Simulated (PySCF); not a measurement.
# Frontier orbitals and the lowest excitations

Compound: C₄H₁₂BP.
Geometry (PBE0-D3(BJ)/def2-SVP, Å), atoms numbered from 1 in this order:
```
atom  x, y, z in Å
C1     0.3478    1.3481   -0.6650
C2    -0.2736    0.2586    0.2098
C3    -1.5632   -0.2600   -0.4400
C4    -0.6058    0.8418    1.5973
B5     0.6803   -0.9640    0.5131
P6     2.5489   -0.9394    0.3088
H7     1.2653    1.7592   -0.2127
H8    -0.3528    2.1887   -0.8066
H9     0.6098    0.9653   -1.6647
H10   -1.3708   -0.7047   -1.4299
H11   -2.2805    0.5668   -0.5847
H12   -2.0521   -1.0260    0.1817
H13   -1.0787    0.0949    2.2535
H14    0.2933    1.2228    2.1089
H15   -1.3093    1.6864    1.4898
H16    0.2227   -1.9194    1.1044
H17    2.7558   -0.3708   -0.9761
H18    2.8528   -2.2946    0.0155
```

Computed, not measured: TDDFT CAM-B3LYP/def2-SVPD, vertical, gas phase, core orbitals frozen in the response in PySCF 2.14.0, density-fitted response routines.

Kohn–Sham orbitals with the atoms that hold most of them (Löwdin shares over 4%, at most four atoms; ? is withheld):

```csv
orbital,ε (eV),atoms
HOMO-3,-10.82,"C4 23%, C2 21%, C3 16%, C1 10%"
HOMO-2,-10.40,"B5 19%, P6 18%, C2 14%, C1 12%"
HOMO-1,-9.72,?
HOMO,?,"P6 59%, B5 19%, H17 6%, H18 6%"
LUMO,-0.21,?
LUMO+1,0.99,"B5 36%, P6 11%, H18 8%, C1 6%"
LUMO+2,1.85,"P6 25%, H17 17%, B5 9%, C4 8%"
```

Task: Which atoms hold the LUMO, and with what shares?

Result: B5 (bonded to C, P and H) 43%; P6 (bonded to B and 2 H) 22%; H16 (bonded to B) 8%; C2 (bonded to B and 3 C) 7%.

Task: Give the leading atoms of the HOMO-1.

Result: C2 (bonded to B and 3 C) 27%; B5 (bonded to C, P and H) 22%; P6 (bonded to B and 2 H) 9%; C3 (bonded to C and 3 H) 8%. By element: carbon 34% or more, boron 22%, phosphorus 9%.

Task: What is the HOMO energy, and the HOMO–LUMO gap?

Result: ε(HOMO) = -8.49 eV; the gap is 8.28 eV (0.3043 hartree).

Task: How does S1 compare with the orbital gap of 8.28 eV?

Result: S1 is at 4.95 eV (f = 0.077), 3.33 eV below the gap, made of HOMO→LUMO (86%). 

Task: One configuration dominates each of S1, S2 and S3. Which, and how do the shares of the two leading atoms of either orbital change from the occupied to the empty one?

Result: 
- S1 (4.95 eV, f 0.077), HOMO→LUMO (86%): P6 59% → 22%, B5 19% → 43%
- S2 (5.70 eV, f 0.011), HOMO-1→LUMO (83%): C2 27% → 7%, B5 22% → 43%, P6 9% → 22%
- S3 (6.42 eV, f 0.079), HOMO-2→LUMO (72%): B5 19% → 43%, P6 18% → 22%

One conformer stands for the species.

Timing: the TDDFT CAM-B3LYP/def2-SVPD run behind this (18 atoms in its input) took 4 min (wall time) on one thread of Arm Neoverse N1, with a peak memory of 1 GiB. The host was shared with other jobs, which can slow a run.
